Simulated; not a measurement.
The numbers below are computed, except where a source is named.
The nuclear charge of neutral bismuth is varied continuously with 83 electrons held in [Hg] 6p3. Level of theory: Dirac Kohn-Sham, BLYP, spin-unpolarised, spherical densities, finite nucleus; open shells are shared between the two j in proportion to 2j + 1; Fermi nuclear charge, rms radius 5.5211 fm (a radial shooting solver on a logarithmic mesh with Libxc functionals). By the Hellmann-Feynman theorem dE/dZ = E(electron-nucleus)/Z, the electronic potential at the nucleus (averaged over a nucleus of fixed radius).

| Z | E (hartree) | E(electron-nucleus)/Z (hartree) | HOMO | e(HOMO) (eV) | <r> HOMO (bohr) |
|---|---|---|---|---|---|
| 82.75 | -21411.6953 | -655.494 | 6p3/2 | -2.270 | 3.423 |
| 83 | -21575.9750 | -658.744 | 6p3/2 | -3.963 | 3.224 |
| 83.25 | -21741.0679 | -662.000 | 6p3/2 | -5.810 | 3.067 |
| 83.5 | -21906.9756 | -665.262 | 6p3/2 | -7.792 | 2.937 |
| 83.75 | -22073.6997 | -668.532 | 6p3/2 | -9.895 | 2.827 |
| 84 | -22241.2421 | -671.809 | 6p3/2 | -12.109 | 2.731 |

The central difference of E at Z = 83 is -658.745 hartree, to compare with the third column; the second derivative is -13 hartree.

Timing: 6 timed runs behind this took 0.18 to 0.19 s of wall time each (median 0.18 s), on one thread (processor not recorded).
